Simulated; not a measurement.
Reactions of `[OH][GeH2][OH]`.

Computed with an electronic-structure code on PBE0-D4/def2-TZVP structures; ΔE is electronic, products minus reactants. CCSD(T)/CBS is the MP2 limit (def2-TZVPP, def2-QZVPP) plus CCSD(T) − MP2 in def2-TZVPP, frozen cores. This one scheme is used for every species. DFT in def2-TZVPP. No spin–orbit coupling; open shells (•) take unrestricted orbitals. For Ge, Se outer-core shells are correlated without core-valence functions, which leaves a few kJ/mol of doubt a bond. Scalar relativity is left out up to krypton. One conformer a species, not always the lowest.

```json
{"reaction": "`[OH][GeH2][OH]` + `C[SeH]` → `C[Se][GeH2][OH]` + H₂O", "B2PLYP (kJ/mol)": "-24", "CCSD(T)/CBS(def2) (kJ/mol)": "-33"}
{"reaction": "`[OH][GeH2][OH]` + CH₃SH → `C[S][GeH2][OH]` + H₂O", "B2PLYP (kJ/mol)": "-7", "CCSD(T)/CBS(def2) (kJ/mol)": "-16"}
{"reaction": "`[OH][GeH2][OH]` + `CC1=CN1` → `[OH][GeH2][C]1=CN1` + CH₃OH", "B2PLYP (kJ/mol)": "111", "CCSD(T)/CBS(def2) (kJ/mol)": "108"}
{"reaction": "`[OH][GeH2][OH]` + H₂Se → `[OH][GeH2][SeH]` + H₂O", "B2PLYP (kJ/mol)": "-24", "CCSD(T)/CBS(def2) (kJ/mol)": "-31"}
{"reaction": "`[OH][GeH2][OH]` + `C[O][GeH]([Cl])[S]C` → `C[O][GeH]([OH])[OH]` + `C[S][GeH2][Cl]`", "B2PLYP (kJ/mol)": "-13", "CCSD(T)/CBS(def2) (kJ/mol)": "-13"}
{"reaction": "`[OH][GeH2][OH]` + `[SiH3]`• → `[O][GeH2][OH]`• + SiH₄", "B2PLYP (kJ/mol)": "108", "CCSD(T)/CBS(def2) (kJ/mol)": "116"}
```

Largest T1 diagnostic: 0.015, for `[O][GeH2][OH]`•.

Wall-clock times of runs on species here (3 to 13 atoms): PBE0-D4/def2-TZVPP single point (17 runs), 0.2 to 21 s each on 2 to 4 threads, plus one NVIDIA H100 GPU for one of the runs; PBE0-D4/def2-TZVP vibrational analysis (13 runs), 0.8 s to 4.6 min each on 2 to 4 threads. They ran on various AMD EPYC, Arm Neoverse and Intel Xeon processors (where recorded). Some hosts and some GPUs were shared, so the times are rough. The program was a development build.
